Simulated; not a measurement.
Reactions of C4H10Cd (`C[CH2][Cd][CH2]C`).

Program: an electronic-structure code. Geometries: PBE0-D4/def2-TZVP. ΔE: electronic, gas phase. CBS: MP2 limit from def2 TZ/QZ plus the TZ coupled-cluster correction, frozen cores. This one scheme is used for every species. Functionals use def2-TZVPP. B3LYP here is the variant with VWN-RPA as its local correlation; programs differ in this. Elements past krypton have def2 core potentials. For Cd, Ge, Se outer-core shells are correlated without core-valence functions, which leaves a few kJ/mol of doubt a bond. Scalar relativity is left out up to krypton. One conformer a species, not always the lowest.

```tsv
reaction	B3LYP-D4 (kcal/mol)	B2PLYP (kcal/mol)	PBE-D4 (kcal/mol)	CCSD(T)/CBS(def2) (kcal/mol)
`C[CH2][Cd][CH2]C` + `[GeH3][SeH]` → `C[Se][GeH3]` + `C[CH2][Cd][CH3]`	-3.4	-3.3	-3.3	-3.4
`C[CH2][Cd][CH2]C` + `BC(=C)C` → `C[CH2][Cd][CH3]` + `BC(=C)CC`	-4.3	-4.3	-4.1	-4.7
`C[CH2][Cd][CH2]C` + `O[SiH]` → `CO[SiH]` + `C[CH2][Cd][CH3]`	5.2	6.0	6.3	7.5
`C[CH2][Cd][CH2]C` + `CC(O)=S` → `C[CH2][Cd][CH3]` + `CCC(O)=S`	2.2	2.2	2.4	1.5
`C[CH2][Cd][CH2]C` + `C[O][Zn][Cl]` → `CC[O][Zn][Cl]` + `C[CH2][Cd][CH3]`	-7.7	-8.1	-7.6	-8.2
`C[CH2][Cd][CH2]C` + `P[SeH]` → `C[Se]P` + `C[CH2][Cd][CH3]`	-4.4	-4.5	-4.4	-4.4
```

Largest T1 diagnostic: 0.017, for `CC(O)=S`.

Wall-clock times of runs on species here: PBE0-D4/def2-TZVP vibrational analysis (12 runs), 6 s to 3.3 min each. They ran on 2 to 4 threads of various AMD EPYC, Arm Neoverse and Intel Xeon processors (where recorded), plus one NVIDIA H100 GPU for one of the runs. Some shared hosts and GPUs; development build.
